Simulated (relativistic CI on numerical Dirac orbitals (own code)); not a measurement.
## Energy levels of Bk⁵⁵⁺

Computed by Dirac-Coulomb-Breit CI, orbitals from a KLI potential per configuration, QED by a radiative potential, unscaled Slater integrals (own radial code, finite nucleus).

CI space (outside the closed core [Ar] 3d10): 4s2 4p6 4d6, 4s2 4p6 4d5 4f, 4s2 4p5 4d7, 4s2 4p5 4d6 4f, 4s 4p6 4d7, 4s 4p6 4d6 4f, 4s2 4p6 4d5 5s, 4s2 4p6 4d4 4f 5s, 4s2 4p6 4d5 5d, 4s 4p6 4d6 5s, 4s2 4p6 4d5 6s, 4p6 4d8, 4p5 4d9, 4p5 4d8 4f, 4s2 4p6 4d4 5s2, 4s2 4p6 4d3 4f 5s2, 4s2 4p5 4d4 4f 5s2, 4s 4p6 4d4 4f 5s2. Double excitations out of closed p, d and f shells are left out; levels of such configurations are missing from the list, as are those of other unlisted configurations, and high levels can miss mixing partners.

The lowest level is 4s2 4p6 4d6 3F_4, with 42 % of that term; Hund's rules for 4s2 4p6 4d6 give 5D with J = 4, of which the calculation keeps J, while another term leads.

```tsv
No.	Configuration	Term	J	E (10³ cm⁻¹)	%	Next component (%)	jj configuration (%)
1	4s2 4p6 4d6	3F	4	0.0	42	25 5D	4d5/2^2 (99)
2	4s2 4p6 4d6	3P	2	39.8	36	22 3D	4d5/2^2 (98)
3	4s2 4p6 4d6	3P	0	143.1	58	31 1S	4d5/2^2 (97)
4	4s2 4p6 4d6	5D	3	563.3	55	28 3F	4d3/2^3 4d5/2^3 (99)
5	4s2 4p6 4d6	5D	4	565.9	46	23 3H	4d3/2^3 4d5/2^3 (98)
6	4s2 4p6 4d6	5D	1	589.8	41	31 3P	4d3/2^3 4d5/2^3 (99)
7	4s2 4p6 4d6	3G	5	605.9	62	38 3H	4d3/2^3 4d5/2^3 (99)
8	4s2 4p6 4d6	3H	6	606.3	63	36 1I	4d3/2^3 4d5/2^3 (99)
9	4s2 4p6 4d6	3F	2	643.0	46	26 3P	4d3/2^3 4d5/2^3 (98)
10	4s2 4p6 4d6	3D	3	651.4	33	25 3G	4d3/2^3 4d5/2^3 (99)
11	4s2 4p6 4d6	3P	0	691.3	56	37 1S	4d3/2^3 4d5/2^3 (96)
12	4s2 4p6 4d6	3P	1	721.7	73	21 3D	4d3/2^3 4d5/2^3 (99)
13	4s2 4p6 4d6	1G	4	722.9	48	24 3F	4d3/2^3 4d5/2^3 (98)
14	4s2 4p6 4d6	3F	3	729.2	58	36 1F	4d3/2^3 4d5/2^3 (99)
15	4s2 4p6 4d6	1D	2	729.6	27	25 3D	4d3/2^3 4d5/2^3 (97)
16	4s2 4p6 4d6	5D	2	1155.5	65	22 3P	4d3/2^2 4d5/2^4 (99)
17	4s2 4p6 4d6	5D	0	1170.5	66	32 1S	4d3/2^2 4d5/2^4 (99)
18	4s2 4p6 4d6	3H	4	1184.1	41	34 3F	4d3/2^2 4d5/2^4 (99)
19	4s2 4p6 4d6	5D	3	1196.7	36	18 3D	4d3/2^2 4d5/2^4 (98)
20	4s2 4p6 4d6	3H	5	1205.4	62	38 3G	4d3/2^2 4d5/2^4 (99)
21	4s2 4p6 4d6	1I	6	1222.0	63	36 3H	4d3/2^2 4d5/2^4 (99)
22	4s2 4p6 4d6	3F	3	1240.5	43	35 3G	4d3/2^2 4d5/2^4 (99)
23	4s2 4p6 4d6	3D	1	1245.7	51	38 3P	4d3/2^2 4d5/2^4 (98)
24	4s2 4p6 4d6	1G	4	1259.3	48	38 3G	4d3/2^2 4d5/2^4 (99)
25	4s2 4p6 4d6	3F	2	1266.4	35	30 3P	4d3/2^2 4d5/2^4 (98)
26	4s2 4p6 4d6	3F	2	1329.1	63	23 3P	4d3/2^2 4d5/2^4 (99)
27	4s2 4p6 4d6	3F	4	1348.5	62	33 1G	4d3/2^2 4d5/2^4 (99)
28	4s2 4p6 4d6	1D	2	1431.7	73	11 3P	4d3/2^2 4d5/2^4 (98)
29	4s2 4p6 4d6	1S	0	1525.5	77	21 3P	4d3/2^2 4d5/2^4 (98)
30	4s2 4p6 4d6	3P	1	1785.5	57	42 5D	4d3/2 4d5/2^5 (99)
31	4s2 4p6 4d6	1G	4	1845.9	34	24 3F	4d3/2 4d5/2^5 (99)
32	4s2 4p6 4d6	3P	2	1873.5	27	25 1D	4d3/2 4d5/2^5 (98)
33	4s2 4p6 4d6	3F	3	1883.4	36	23 1F	4d3/2 4d5/2^5 (99)
34	4d5(2F) 4f	3H°	4	2426.8	21	19 3G°	4d5/2 4f5/2 (98)
35	4d5(2F) 4f	3G°	3	2442.3	19	19 3F°	4d5/2 4f5/2 (97)
36	4s2 4p6 4d6	3P	0	2449.4	62	22 1S	4d5/2^6 (99)
37	4d5(2F) 4f	3F°	2	2462.2	25	17 3D°	4d5/2 4f5/2 (97)
38	4d5(2D) 4f	3H°	5	2488.3	19	18 3G°	4d5/2 4f5/2 (94)
39	4d5(4P) 4f	5D°	1	2495.5	24	23 3D°	4d5/2 4f5/2 (94)
40	4d5(2D) 4f	3P°	0	2511.1	44	39 5D°	4d5/2 4f5/2 (96)
41	4d5(2D) 4f	3F°	4	2631.7	24	15 3G°	4d5/2 4f7/2 (85)
42	4p5 4d7(4F)	5G°	6	2633.8	35	22 3H°	4p3/2^3 4d5/2^3 (59)
43	4d5(2F) 4f	3D°	2	2645.9	16	13 3P°	4d5/2 4f7/2 (64)
44	4p5 4d7(2G)	3G°	5	2648.5	31	24 5F°	4p3/2^3 4d5/2^3 (67)
45	4p5 4d7(2P)	3D°	3	2666.4	33	12 3F°	4p3/2^3 4d5/2^3 (68)
46	4p5 4d7(4F)	5G°	6	2683.7	23	18 4s2 4p6 4d5 4f 3H°	4d5/2 4f7/2 (59)
47	4p5 4d7(2D)	3P°	0	2696.0	58	33 1S°	4p3/2^3 4d5/2^3 (97)
48	4d5(2D) 4f	3G°	5	2775.6	15	13 3H°	4d5/2 4f7/2 (49)
49	4p5 4d7(2P)	3D°	3	2775.9	18	13 4s2 4p6 4d5 4f 3F°	4d5/2 4f7/2 (55)
50	4p5 4d7(2D)	3F°	4	2785.2	49	21 5D°	4p3/2^3 4d5/2^3 (88)
51	4p5 4d7(2P)	3P°	2	2793.1	32	28 1D°	4p3/2^3 4d5/2^3 (93)
52	4d5(4P) 4f	3D°	1	2805.5	22	21 3P°	4d5/2 4f7/2 (74)
53	4p5 4d7(4F)	3F°	4	2817.1	28	14 5D°	4p3/2^3 4d5/2^3 (66)
54	4p5 4d7(2D)	3D°	3	2832.6	26	12 5P°	4p3/2^3 4d5/2^3 (64)
55	4p5 4d7(2D)	3P°	2	2834.9	18	13 3D°	4p3/2^3 4d5/2^3 (51)
56	4p5 4d7(2D)	3D°	3	2867.1	42	12 3F°	4p3/2^3 4d5/2^3 (82)
57	4p5 4d7(2D)	3P°	1	2872.4	19	14 3S°	4p3/2^3 4d5/2^3 (60)
58	4p5 4d7(2D)	1P°	1	2942.6	21	20 3D°	4p3/2^3 4d5/2^3 (60)
59	4d5(4G) 4f	5I°	4	2972.3	20	20 5F°	4d3/2^3 4d5/2^2 4f5/2 (96)
60	4d5(2F) 4f	3G°	3	2979.2	20	19 7F°	4d3/2^3 4d5/2^2 4f5/2 (95)
61	4d5(6S) 4f	7F°	2	2990.5	23	20 3F°	4d3/2^3 4d5/2^2 4f5/2 (94)
62	4d5(6S) 4f	7F°	0	2999.8	29	29 3P°	4d3/2^3 4d5/2^2 4f5/2 (93)
63	4d5(2F) 4f	3D°	1	3002.0	26	24 7F°	4d3/2^3 4d5/2^2 4f5/2 (87)
64	4d5(4G) 4f	5I°	5	3005.2	25	23 3H°	4d3/2^3 4d5/2^2 4f5/2 (97)
65	4d5(2H) 4f	3K°	6	3006.4	29	29 3I°	4d3/2^3 4d5/2^2 4f5/2 (97)
66	4d5(2F) 4f	3I°	5	3014.3	19	18 3G°	4d3/2^3 4d5/2^2 4f5/2 (95)
67	4d5(4D) 4f	5G°	3	3019.7	22	21 5H°	4d3/2^3 4d5/2^2 4f5/2 (95)
68	4d5(4G) 4f	3G°	4	3025.1	20	19 5H°	4d3/2^3 4d5/2^2 4f5/2 (97)
69	4d5(4D) 4f	5G°	2	3026.1	46	17 3F°	4d3/2^3 4d5/2^2 4f5/2 (97)
70	4d5(2H) 4f	3K°	7	3031.7	31	20 3L°	4d3/2^3 4d5/2^2 4f5/2 (96)
```

Energies count from the lowest computed level; ° marks odd parity. Percentages are summed over parent terms; the parents shown are those of the largest component, closed shells are left out there. Filled j subshells are mostly left out of the jj labels.

The mean weight of the leading LS term, summed over parents, in these 70 levels is 39 %, and that of the leading jj configuration (from the same eigenvectors) 90 %, so jj coupling describes them better and the LS labels are nominal.

At this charge energies of transitions that change n are usually good to better than 1 %, and those within a shell (Δn = 0) to a few per cent.

LS names give the leading component of a level, which can be under half, so a name can repeat, a term be missing and a line seem to break the LS rules.

Time and hardware: the run behind this took 12 s of wall time on one thread of Intel Xeon Platinum 8375C (Ice Lake). The host was shared with other jobs.
